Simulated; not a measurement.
**Molecular dynamics of BBrFH₃O**

Input file:

```yaml
crystal:
  periodic: [false, false, false]
  atoms:
    - { symbol: B, position_ang: [0.016583, -0.043805, 0.109333] }
    - { symbol: O, position_ang: [-0.102489, 0.011263, 1.570971] }
    - { symbol: H, position_ang: [-0.989402, -0.158026, 1.882715] }
    - { symbol: H, position_ang: [1.093739, -0.119671, -0.358831] }
    - { symbol: F, position_ang: [-1.091351, -0.35514, -0.488593] }
    - { symbol: Br, position_ang: [0.127201, 2.665672, 0.683744] }
    - { symbol: H, position_ang: [0.081419, 1.055407, 1.675461] }
basis:
  gaussian: { orbitals: def2-SVP }
hamiltonian:
  xc: hf
md:
  timestep: 0.5
  n_steps: 200
  ensemble: nve
  temperature: 100.0
  initial_velocities: maxwell_boltzmann
  seed: 2332
```

Launched with:

```bash
$ dft run input.yaml --threads 1 --pin off --max-ram 2048MiB --backend cpu --events-out ev --progress --plain --runs-dir out
```

It starts at the highest image of a converged band, a first-order saddle point between two minima.

Output, in part (one step line in 3, the closing report, with atoms numbered from 0):

```
md step     0: t =     0.00 fs  T =   100.0 K  F+E_penalty+E_count = -75450.19483630 eV  E_kin = 0.064630 eV  conserved = -75450.13020630 eV  (35 SCF iters)
md step     3: t =     1.50 fs  T =    90.7 K  F+E_penalty+E_count = -75450.18880441 eV  E_kin = 0.058634 eV  conserved = -75450.13017036 eV  (34 SCF iters)
md step     6: t =     3.00 fs  T =    70.2 K  F+E_penalty+E_count = -75450.17544650 eV  E_kin = 0.045349 eV  conserved = -75450.13009744 eV  (34 SCF iters)
md step     9: t =     4.50 fs  T =    52.8 K  F+E_penalty+E_count = -75450.16422657 eV  E_kin = 0.034151 eV  conserved = -75450.13007536 eV  (35 SCF iters)
md step    12: t =     6.00 fs  T =    44.0 K  F+E_penalty+E_count = -75450.15852185 eV  E_kin = 0.028426 eV  conserved = -75450.13009595 eV  (35 SCF iters)
md step    15: t =     7.50 fs  T =    40.0 K  F+E_penalty+E_count = -75450.15593574 eV  E_kin = 0.025836 eV  conserved = -75450.13009940 eV  (35 SCF iters)
md step    18: t =     9.00 fs  T =    39.3 K  F+E_penalty+E_count = -75450.15545330 eV  E_kin = 0.025375 eV  conserved = -75450.13007813 eV  (35 SCF iters)
md step    21: t =    10.50 fs  T =    45.0 K  F+E_penalty+E_count = -75450.15915723 eV  E_kin = 0.029100 eV  conserved = -75450.13005692 eV  (34 SCF iters)
md step    24: t =    12.00 fs  T =    61.0 K  F+E_penalty+E_count = -75450.16945760 eV  E_kin = 0.039411 eV  conserved = -75450.13004633 eV  (34 SCF iters)
md step    27: t =    13.50 fs  T =    89.4 K  F+E_penalty+E_count = -75450.18782803 eV  E_kin = 0.057802 eV  conserved = -75450.13002588 eV  (34 SCF iters)
md step    30: t =    15.00 fs  T =   135.6 K  F+E_penalty+E_count = -75450.21758425 eV  E_kin = 0.087632 eV  conserved = -75450.12995271 eV  (34 SCF iters)
md step    33: t =    16.50 fs  T =   216.8 K  F+E_penalty+E_count = -75450.26992300 eV  E_kin = 0.140140 eV  conserved = -75450.12978313 eV  (34 SCF iters)
md step    36: t =    18.00 fs  T =   370.7 K  F+E_penalty+E_count = -75450.36930265 eV  E_kin = 0.239595 eV  conserved = -75450.12970723 eV  (33 SCF iters)
md step    39: t =    19.50 fs  T =   606.7 K  F+E_penalty+E_count = -75450.52309428 eV  E_kin = 0.392085 eV  conserved = -75450.13100925 eV  (33 SCF iters)
md step    42: t =    21.00 fs  T =   691.4 K  F+E_penalty+E_count = -75450.58061358 eV  E_kin = 0.446872 eV  conserved = -75450.13374186 eV  (34 SCF iters)
md step    45: t =    22.50 fs  T =   414.4 K  F+E_penalty+E_count = -75450.39618184 eV  E_kin = 0.267815 eV  conserved = -75450.12836728 eV  (33 SCF iters)
md step    48: t =    24.00 fs  T =   685.4 K  F+E_penalty+E_count = -75450.57373218 eV  E_kin = 0.443002 eV  conserved = -75450.13072991 eV  (36 SCF iters)
md step    51: t =    25.50 fs  T =  1162.8 K  F+E_penalty+E_count = -75450.88623635 eV  E_kin = 0.751518 eV  conserved = -75450.13471881 eV  (35 SCF iters)
md step    54: t =    27.00 fs  T =  1031.6 K  F+E_penalty+E_count = -75450.79821577 eV  E_kin = 0.666743 eV  conserved = -75450.13147231 eV  (37 SCF iters)
md step    57: t =    28.50 fs  T =   760.3 K  F+E_penalty+E_count = -75450.62071458 eV  E_kin = 0.491380 eV  conserved = -75450.12933504 eV  (36 SCF iters)
md step    60: t =    30.00 fs  T =   806.3 K  F+E_penalty+E_count = -75450.65012939 eV  E_kin = 0.521115 eV  conserved = -75450.12901437 eV  (37 SCF iters)
md step    63: t =    31.50 fs  T =  1232.7 K  F+E_penalty+E_count = -75450.92773919 eV  E_kin = 0.796692 eV  conserved = -75450.13104717 eV  (37 SCF iters)
md step    66: t =    33.00 fs  T =  1610.6 K  F+E_penalty+E_count = -75451.17557328 eV  E_kin = 1.040936 eV  conserved = -75450.13463700 eV  (35 SCF iters)
md step    69: t =    34.50 fs  T =  1417.8 K  F+E_penalty+E_count = -75451.04652133 eV  E_kin = 0.916297 eV  conserved = -75450.13022406 eV  (35 SCF iters)
md step    72: t =    36.00 fs  T =  1438.7 K  F+E_penalty+E_count = -75451.05896421 eV  E_kin = 0.929857 eV  conserved = -75450.12910707 eV  (35 SCF iters)
md step    75: t =    37.50 fs  T =  1815.7 K  F+E_penalty+E_count = -75451.30821511 eV  E_kin = 1.173506 eV  conserved = -75450.13470907 eV  (35 SCF iters)
md step    78: t =    39.00 fs  T =  1631.9 K  F+E_penalty+E_count = -75451.18637540 eV  E_kin = 1.054666 eV  conserved = -75450.13170934 eV  (36 SCF iters)
md step    81: t =    40.50 fs  T =  1271.2 K  F+E_penalty+E_count = -75450.95098470 eV  E_kin = 0.821564 eV  conserved = -75450.12942087 eV  (37 SCF iters)
md step    84: t =    42.00 fs  T =  1214.1 K  F+E_penalty+E_count = -75450.91377118 eV  E_kin = 0.784644 eV  conserved = -75450.12912691 eV  (39 SCF iters)
md step    87: t =    43.50 fs  T =  1529.8 K  F+E_penalty+E_count = -75451.11933262 eV  E_kin = 0.988715 eV  conserved = -75450.13061810 eV  (38 SCF iters)
md step    90: t =    45.00 fs  T =  1879.7 K  F+E_penalty+E_count = -75451.34897226 eV  E_kin = 1.214876 eV  conserved = -75450.13409653 eV  (37 SCF iters)
md step    93: t =    46.50 fs  T =  1682.7 K  F+E_penalty+E_count = -75451.21988662 eV  E_kin = 1.087523 eV  conserved = -75450.13236369 eV  (37 SCF iters)
md step    96: t =    48.00 fs  T =  1430.2 K  F+E_penalty+E_count = -75451.05140963 eV  E_kin = 0.924306 eV  conserved = -75450.12710324 eV  (35 SCF iters)
md step    99: t =    49.50 fs  T =  1821.5 K  F+E_penalty+E_count = -75451.31155418 eV  E_kin = 1.177260 eV  conserved = -75450.13429463 eV  (37 SCF iters)
md step   102: t =    51.00 fs  T =  1811.0 K  F+E_penalty+E_count = -75451.30304496 eV  E_kin = 1.170448 eV  conserved = -75450.13259729 eV  (37 SCF iters)
md step   105: t =    52.50 fs  T =  1466.5 K  F+E_penalty+E_count = -75451.07755205 eV  E_kin = 0.947808 eV  conserved = -75450.12974385 eV  (40 SCF iters)
md step   108: t =    54.00 fs  T =  1341.1 K  F+E_penalty+E_count = -75450.99578527 eV  E_kin = 0.866750 eV  conserved = -75450.12903549 eV  (39 SCF iters)
md step   111: t =    55.50 fs  T =  1600.9 K  F+E_penalty+E_count = -75451.16478324 eV  E_kin = 1.034648 eV  conserved = -75450.13013514 eV  (39 SCF iters)
md step   114: t =    57.00 fs  T =  1992.1 K  F+E_penalty+E_count = -75451.42094178 eV  E_kin = 1.287498 eV  conserved = -75450.13344357 eV  (38 SCF iters)
md step   117: t =    58.50 fs  T =  1907.3 K  F+E_penalty+E_count = -75451.36671467 eV  E_kin = 1.232693 eV  conserved = -75450.13402212 eV  (38 SCF iters)
md step   120: t =    60.00 fs  T =  1493.1 K  F+E_penalty+E_count = -75451.09165201 eV  E_kin = 0.964998 eV  conserved = -75450.12665426 eV  (34 SCF iters)
md step   123: t =    61.50 fs  T =  1789.9 K  F+E_penalty+E_count = -75451.29005585 eV  E_kin = 1.156829 eV  conserved = -75450.13322681 eV  (36 SCF iters)
md step   126: t =    63.00 fs  T =  1908.6 K  F+E_penalty+E_count = -75451.36697892 eV  E_kin = 1.233556 eV  conserved = -75450.13342320 eV  (36 SCF iters)
md step   129: t =    64.50 fs  T =  1572.3 K  F+E_penalty+E_count = -75451.14628907 eV  E_kin = 1.016166 eV  conserved = -75450.13012294 eV  (37 SCF iters)
md step   132: t =    66.00 fs  T =  1363.7 K  F+E_penalty+E_count = -75451.01035912 eV  E_kin = 0.881390 eV  conserved = -75450.12896959 eV  (37 SCF iters)
md step   135: t =    67.50 fs  T =  1544.5 K  F+E_penalty+E_count = -75451.12791236 eV  E_kin = 0.998207 eV  conserved = -75450.12970547 eV  (37 SCF iters)
md step   138: t =    69.00 fs  T =  1944.1 K  F+E_penalty+E_count = -75451.38908333 eV  E_kin = 1.256470 eV  conserved = -75450.13261339 eV  (36 SCF iters)
md step   141: t =    70.50 fs  T =  1991.1 K  F+E_penalty+E_count = -75451.42159407 eV  E_kin = 1.286830 eV  conserved = -75450.13476398 eV  (36 SCF iters)
md step   144: t =    72.00 fs  T =  1543.9 K  F+E_penalty+E_count = -75451.12517388 eV  E_kin = 0.997821 eV  conserved = -75450.12735258 eV  (36 SCF iters)
md step   147: t =    73.50 fs  T =  1735.4 K  F+E_penalty+E_count = -75451.25321943 eV  E_kin = 1.121563 eV  conserved = -75450.13165685 eV  (36 SCF iters)
md step   150: t =    75.00 fs  T =  2003.7 K  F+E_penalty+E_count = -75451.42919567 eV  E_kin = 1.294974 eV  conserved = -75450.13422162 eV  (37 SCF iters)
md step   153: t =    76.50 fs  T =  1719.5 K  F+E_penalty+E_count = -75451.24203931 eV  E_kin = 1.111306 eV  conserved = -75450.13073309 eV  (37 SCF iters)
md step   156: t =    78.00 fs  T =  1433.2 K  F+E_penalty+E_count = -75451.05537285 eV  E_kin = 0.926301 eV  conserved = -75450.12907171 eV  (37 SCF iters)
md step   159: t =    79.50 fs  T =  1508.8 K  F+E_penalty+E_count = -75451.10452944 eV  E_kin = 0.975127 eV  conserved = -75450.12940267 eV  (59 SCF iters)
md step   162: t =    81.00 fs  T =  1870.6 K  F+E_penalty+E_count = -75451.34077573 eV  E_kin = 1.208950 eV  conserved = -75450.13182532 eV  (36 SCF iters)
md step   165: t =    82.50 fs  T =  2018.5 K  F+E_penalty+E_count = -75451.43940342 eV  E_kin = 1.304564 eV  conserved = -75450.13483909 eV  (37 SCF iters)
md step   168: t =    84.00 fs  T =  1600.5 K  F+E_penalty+E_count = -75451.16317163 eV  E_kin = 1.034425 eV  conserved = -75450.12874671 eV  (36 SCF iters)
md step   171: t =    85.50 fs  T =  1657.7 K  F+E_penalty+E_count = -75451.20114013 eV  E_kin = 1.071350 eV  conserved = -75450.12978978 eV  (36 SCF iters)
md step   174: t =    87.00 fs  T =  2054.5 K  F+E_penalty+E_count = -75451.46255015 eV  E_kin = 1.327807 eV  conserved = -75450.13474362 eV  (36 SCF iters)
md step   177: t =    88.50 fs  T =  1866.3 K  F+E_penalty+E_count = -75451.33761217 eV  E_kin = 1.206185 eV  conserved = -75450.13142683 eV  (37 SCF iters)
md step   180: t =    90.00 fs  T =  1539.0 K  F+E_penalty+E_count = -75451.12397424 eV  E_kin = 0.994638 eV  conserved = -75450.12933672 eV  (37 SCF iters)
md step   183: t =    91.50 fs  T =  1515.4 K  F+E_penalty+E_count = -75451.10869048 eV  E_kin = 0.979378 eV  conserved = -75450.12931284 eV  (37 SCF iters)
md step   186: t =    93.00 fs  T =  1806.2 K  F+E_penalty+E_count = -75451.29845968 eV  E_kin = 1.167332 eV  conserved = -75450.13112754 eV  (36 SCF iters)
md step   189: t =    94.50 fs  T =  2017.2 K  F+E_penalty+E_count = -75451.43813874 eV  E_kin = 1.303706 eV  conserved = -75450.13443226 eV  (37 SCF iters)
md step   192: t =    96.00 fs  T =  1669.1 K  F+E_penalty+E_count = -75451.20934405 eV  E_kin = 1.078745 eV  conserved = -75450.13059883 eV  (59 SCF iters)
md step   195: t =    97.50 fs  T =  1553.0 K  F+E_penalty+E_count = -75451.13174120 eV  E_kin = 1.003733 eV  conserved = -75450.12800800 eV  (37 SCF iters)
md step   198: t =    99.00 fs  T =  2000.8 K  F+E_penalty+E_count = -75451.42790229 eV  E_kin = 1.293097 eV  conserved = -75450.13480483 eV  (38 SCF iters)
md step   200: t =   100.00 fs  T =  2009.5 K  F+E_penalty+E_count = -75451.43208983 eV  E_kin = 1.298764 eV  conserved = -75450.13332619 eV  (59 SCF iters)
Total energy: -75451.43208983 eV, -2772.7889864836 hartree
Atom 0 at    -0.111803    -1.192091     0.205217 Å, force    -1.336585     1.978156     0.219554 eV/Å
Atom 1 at    -0.286851    -1.301906     1.527905 Å, force     0.482757    -0.738103    -0.068645 eV/Å
Atom 2 at    -1.087180    -0.979517     1.917141 Å, force     0.042316     0.115808    -0.348549 eV/Å
Atom 3 at     0.858539    -1.535733    -0.374541 Å, force     0.095861    -0.426393     0.009065 eV/Å
Atom 4 at    -1.041352    -0.461420    -0.456080 Å, force     0.704530    -0.940371     0.173026 eV/Å
Atom 5 at     0.171837     3.100290     0.698178 Å, force     0.075717     0.817093    -0.977484 eV/Å
Atom 6 at     0.236762     4.001081    -0.444972 Å, force    -0.064596    -0.806189     0.993034 eV/Å
Dipole moment:    -0.111916     0.117611    -0.016832 e Å
```

The run went to its last step. The conserved energy stayed within 0.69 meV per atom of its start (net change -0.45 meV per atom), so the integration is sound. The kinetic energy rose, since the run started high on the potential surface and went downhill. It ends in pieces (BFH2O + BrH), so much of that is their flight and rotation, not heat. A run of 0.1 ps of so small a system gives no equilibrium averages. The orbitals stay closed-shell, which can raise the energy where a bond breaks towards radicals; this wasn't checked here.

Between its relaxed ends the band would form B1–Br6, O2–H7 and break Br6–H7. These pairs go: B1–Br6 2.77 → 4.33 Å, O2–H7 1.07 → 5.68 Å, Br6–H7 1.89 → 1.46 Å. In the last frame they stand as before the step (other bonds may differ from the relaxed reactants and products). It ends as BFH2O + BrH. Pairs count as bonded within 1.25 times the sum of covalent radii (0.12 Å more for H–H).

Last frame:

```xyz
7
Properties=species:S:1:pos:R:3
B -0.112 -1.192 0.205
O -0.287 -1.302 1.528
H -1.087 -0.980 1.917
H 0.859 -1.536 -0.374
F -1.041 -0.461 -0.456
Br 0.172 3.100 0.698
H 0.237 4.001 -0.445
```

Run time: 4.5 min on 1 thread of Arm Neoverse V2, with other jobs on the host, peak memory 0.17 GiB.
